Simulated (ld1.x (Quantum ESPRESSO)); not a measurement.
**Plane-wave convergence, PAW potential for C**

- Element: C (Z = 6)
- Generator: ld1.x (Quantum ESPRESSO) 7.5
- Type: PAW
- Functional: PBE
- Relativity: scalar-relativistic
- Frozen core: [He]
- Valence charge: 4
- Reference configuration: 2s1.75 2p2.25
- Partial waves: 2s (bound): rcut 1.00, rcutus 1.20 bohr; 2s channel at 3.05 Ry: rcut 1.00, rcutus 1.20 bohr; 2p (bound): rcut 2.50, rcutus 3.15 bohr; 2p channel at 2.65 Ry: rcut 2.50, rcutus 3.15 bohr
- Local potential: all-electron potential smoothed inside 2.35 bohr (lloc = -1)
- Core correction: a·sin(br)/r model core, default radius (ld1.x builds one for every PAW set, though the input has nlcc=.false.)
- Augmentation charge: BESSEL, radius 0.75 bohr

The pseudo-atom Hamiltonian at the reference potential is diagonalised in spherical Bessel functions j_l(qr) that vanish at 20 bohr, with q² up to the cutoff. All-electron valence levels (Ry): 2s -1.0194, 2p -0.3967.

Task: How do the lowest levels (Ry) of each channel move with the cutoff, and are there ghosts?

Result:

```csv
cutoff (Ry),s #1,p #1,p #2,d #1,d #2,f #1,Σ f·Δε (mRy)
8,-1.0166,-0.3966,0.0325,0.0726,0.1707,0.1171,5.3
10,-1.0167,-0.3966,0.0323,0.0726,0.1707,0.1171,4.9
12,-1.0169,-0.3967,0.0323,0.0726,0.1707,0.1171,4.5
15,-1.0175,-0.3967,0.0323,0.0726,0.1707,0.1171,3.5
18,-1.0185,-0.3967,0.0323,0.0726,0.1707,0.1171,1.7
21,-1.0189,-0.3967,0.0323,0.0726,0.1707,0.1171,0.9
25,-1.0192,-0.3967,0.0323,0.0726,0.1707,0.1171,0.4
30,-1.0193,-0.3967,0.0323,0.0726,0.1707,0.1171,0.3
400,-1.0194,-0.3967,0.0323,0.0726,0.1707,0.1171,0.0
```

Result: no extra level below or beside the all-electron valence levels (s, p, d, f tested); 10 mRy is reached at 8 Ry and 1 mRy at 21 Ry.

Test run stopped at test 3 of 7 (negative rho).

Run time: the run behind this needed 0.58 s (wall time) on one thread (processor not recorded).
